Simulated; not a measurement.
Reactions of `[SiH3]O[Si]1(Cl)CO1`.

Program: an electronic-structure code. Geometries: PBE0-D4/def2-TZVP. ΔE: electronic, gas phase. CCSD(T)/CBS adds triple-zeta CCSD(T) − MP2 to the extrapolated MP2 energy (def2 sets, frozen cores). This one scheme is used for every species. DFT in def2-TZVPP. B3LYP here is the variant with VWN-RPA as its local correlation; programs differ in this. def2 core potentials past Kr. For Br, I, In outer-core shells are correlated without core-valence functions, which leaves a few kJ/mol of doubt a bond. Scalar relativity is left out up to krypton. One conformer a species, not always the lowest.

```
                                                                                  reaction  CCSD/CBS(def2) (kJ/mol)  ωB97M-V (kJ/mol)  B3LYP-D4 (kJ/mol)  CCSD(T)/CBS(def2) (kJ/mol)
 `[SiH3]O[Si]1(Cl)CO1` + `O[SiH](Br)O[SiH3]` → `[SiH3]O[SiH](Br)O[SiH3]` + `O[Si]1(Cl)CO1`                       -2                -2                 -3                          -3
`[SiH3]O[Si]1(Cl)CO1` + `[CH3][In]([OH])[F]` → `[CH3][In]([F])[O][SiH3]` + `O[Si]1(Cl)CO1`                       -4                -4                  0                          -4
                                   `[SiH3]O[Si]1(Cl)CO1` + H₂O → `O[Si]1(Cl)CO1` + silanol                       22                16                 20                          21
                                  `[SiH3]O[Si]1(Cl)CO1` + H₂O → `O[Si]1(O[SiH3])CO1` + HCl                      -12               -12                -12                         -10
                       `[SiH3]O[Si]1(Cl)CO1` + `OC(F)F` → `FC(F)O[SiH3]` + `O[Si]1(Cl)CO1`                       24                21                 25                          23
                 `[SiH3]O[Si]1(Cl)CO1` + `CC[SiH2]I` → `[SiH3]C[SiH2]I` + `CO[Si]1(Cl)CO1`                      149               141                142                         146
     `[SiH3]O[Si]1(Cl)CO1` + `O[SiH](O)[SiH3]` → `O[SiH]([SiH3])O[SiH3]` + `O[Si]1(Cl)CO1`                        2                 1                  1                           1
                                              `[SiH3]O[Si]1(Cl)CO1` → `Cl[SiH]1CO[SiH2]O1`                     -141              -140               -135                        -139
                 `[SiH3]O[Si]1(Cl)CO1` + `CO[SiH2]N` → `CO[Si]1(Cl)CO1` + `N[SiH2]O[SiH3]`                        0                 0                 -1                           0
                                   `[SiH3]O[Si]1(Cl)CO1` + H–F → `F[Si]1(Cl)CO1` + silanol                       -9               -15                -11                          -8
```

Largest T1 diagnostic: 0.016, for `[CH3][In]([OH])[F]`.

Wall-clock times of runs on species here (2 to 13 atoms): PBE0-D4/def2-TZVPP single point (22 runs), 0.15 to 10 s each on 2 to 4 threads, plus one NVIDIA H100 GPU for 2 of the runs; B97M-V/def2-TZVPP single point (14 runs), 0.45 to 22 s each on 2 to 4 threads; PBE0-D4/def2-TZVP relaxation (22 runs), 0.65 s to 4.5 min each on 2 to 4 threads, plus one NVIDIA H100 GPU for 6 of the runs; PBE0-D4/def2-TZVP vibrational analysis (14 runs), 0.8 s to 3.5 min each on 2 to 4 threads, plus one NVIDIA H100 GPU for 3 of the runs. They ran on various AMD EPYC, Arm Neoverse and Intel Xeon processors (where recorded). Some hosts and some GPUs were shared, and the program was a development build.
